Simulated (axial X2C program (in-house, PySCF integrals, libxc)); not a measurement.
## Excited states of TsF by EOM-EE-CCSD

Calculated with an axial X2C code built on PySCF integrals: two-component X2C with atomic mean-field Coulomb and Gaunt terms, Gaussian nuclei, basis Ts dyall-acv3z, F dyall-av3z with contracted cores.

R = 2.222 Å (near the PBE0 minimum at charge 0 of the determinant lowest at the starting distance; the state shown can have its own minimum elsewhere).

Vertical excitation energies from the closed-shell determinant state of TsF:

| Ω | excitation (eV) | cm⁻¹ | hole of the leading pair | particle of the leading pair | weight of the pair (for Ω = 0 its time-reversed partner can hold as much again) | singles weight |
| --- | --- | --- | --- | --- | --- | --- |
| 2 | 1.118 | 9015 | 90% Ts pπ, 6% F pπ | 55% Ts pσ, 22% Ts pπ, 7% Ts sσ | 0.97 | 0.97 |
| 1 | 1.224 | 9872 | 90% Ts pπ, 6% F pπ | 54% Ts pσ, 23% Ts pπ, 6% F pσ | 0.97 | 0.97 |
| 2 | 3.960 | 31941 | 90% Ts pπ, 6% F pπ | 77% Ts sσ, 7% Ts dσ | 0.97 | 0.97 |
| 1 | 4.183 | 33734 | 89% Ts pπ, 7% F pπ | 78% Ts sσ, 6% Ts pσ | 0.94 | 0.97 |
| 0⁻ | 5.037 | 40628 | 49% F pσ, 36% F pπ, 10% Ts pπ | 55% Ts pσ, 24% Ts pπ, 8% F pσ | 0.46 | 0.93 |
| 1 | 5.119 | 41287 | 54% F pσ, 30% F pπ, 10% Ts pπ | 55% Ts pσ, 24% Ts pπ, 8% F pσ | 0.91 | 0.92 |
| 0⁺ | 5.257 | 42402 | 85% F pπ, 8% F pσ | 55% Ts pσ, 24% Ts pπ, 8% F pσ | 0.43 | 0.85 |
| 1 | 5.419 | 43708 | 90% Ts pπ, 6% F pπ | 61% Ts pπ, 17% Ts pσ, 10% Ts dσ | 0.93 | 0.97 |
| 2 | 5.424 | 43749 | 90% Ts pπ, 6% F pπ | 61% Ts pπ, 18% Ts pσ, 10% Ts dσ | 0.96 | 0.97 |

This point took 74 s on 1 thread of Intel(R) Xeon(R) Processor @ 2.30GHz (shared host).

Reference electrons by ω block (each with its −ω partner): 1/2: 34, 3/2: 19, 5/2: 8, 7/2: 2. 14 electrons of TsF correlated (inner shells frozen), 88 natural virtual spinors (a truncated set); levels can be off by some tenths of an eV. Roots sought by Ω: (0: 5, 1: 4, 2: 3, 3: 1); rows need 60 % singles weight and stop where some Ω has no more roots. Missing are any skipped roots, higher Ω and states of a further excitation; these come out far too high here and may in truth be low or lowest. T1 of the reference 0.021 (Lee–Taylor). Number of frozen shells: Ts 6 s, 5 p, 4 d, 2 f; F 1 s.
